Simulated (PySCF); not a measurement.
Computed with TPSSh-D3(BJ)/def2-TZVP // PBE0-D3(BJ)/def2-SVP (PySCF). Gas-phase values, no solvent. One relaxed conformer stands for a flexible species; it need not be the lowest. Excitations are Tamm–Dancoff values on a coarser integration grid. The basis has no diffuse functions, so Rydberg states are missing or too high.

Reference species (SMILES): `N#[C][GeH2][NH2]` (neutral, multiplicity 1).

```yaml
LUMO: -1.04 eV
T1 excitation (TDA): 5.37 eV
```

Changed species: `[GeH2]([GeH2][GeH2][NH2])[C]#N` (n = 3; the reference has n = 1).

### Question
Give the shifts of the LUMO and T1 excitation (TDA).

### Answer
the LUMO falls by 0.13 eV, to -1.17 eV; the T1 excitation (TDA) falls by 0.34 eV, to 5.03 eV.
